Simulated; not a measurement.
C$_{2}$H$_{7}$ClGe (`C[CH2][GeH2][Cl]`) at its PBE0-D4/def2-TZVP geometry, where that method's forces vanish. Total charge 0; spin multiplicity 1.

```xyz
11

C     0.8312    0.8611   -0.8007
C     0.6560   -0.4228   -0.0035
Ge   -1.1659   -0.6848    0.6369
Cl   -1.6423    0.9918    1.9254
H     0.1997    0.8694   -1.6927
H     1.8664    0.9818   -1.1294
H     0.5686    1.7367   -0.2031
H     0.9135   -1.3016   -0.6037
H     1.3091   -0.4359    0.8730
H    -2.2018   -0.6483   -0.4991
H    -1.3345   -1.9473    1.4968
```

Problem. What forces (eV/Å) does r2SCAN-D4/def2-TZVPP give on these atoms? (Best estimate.)

Solution. The program gave:
```
C1   0.008  0.127 -0.076
C2   0.022 -0.101  0.059
Ge3 -0.063 -0.074 -0.018
Cl4 -0.006  0.027  0.018
H5   0.010  0.001  0.017
H6  -0.015  0.000  0.004
H7   0.007 -0.018 -0.012
H8  -0.004  0.000  0.005
H9  -0.005 -0.004 -0.004
H10  0.039 -0.001  0.038
H11  0.007  0.044 -0.031
```

Wall-clock times of runs on this molecule (11 atoms): PBE0-D4/def2-TZVPP single point, 2.9 s; r2SCAN-D4/def2-TZVPP single point, 4.8 s; PBE0-D4/def2-TZVP relaxation, 18 s; PBE0-D4/def2-TZVP vibrational analysis, 2.3 min. They ran on 4 threads (processor not recorded). The program was a development build.
